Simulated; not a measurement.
Results at the PBE0-D4/def2-TZVP geometry: ideal-gas entropy at 298 K and 1 bar (rigid rotor, harmonic PBE0-D4/def2-TZVP) 293 J/(mol·K); size of the dipole moment (PBE/def2-TZVPP) 1.04 D; zero-point energy (PBE0-D4/def2-TZVP) 113.6 kJ/mol.

Each molecule was computed in one conformer, which needn't be the lowest.

Q: Which molecule gave them?
A. `[NH][SiH2]O`•
B. `[S][GeH3]`•
C. `N[SiH]O`•
D. `[CH2]C(F)F`•

A: A. The others give `[S][GeH3]`•: 282, 1.40, 61.6; `[CH2]C(F)F`•: 301, 2.06, 119.3; `N[SiH]O`•: 293, 2.39, 125.1.

Wall-clock times of runs on species here: PBE0-D4/def2-TZVP vibrational analysis (4 runs), 44 to 76 s each. They ran on 2 threads of AMD EPYC 7R13 (where recorded). Some shared hosts; development build.
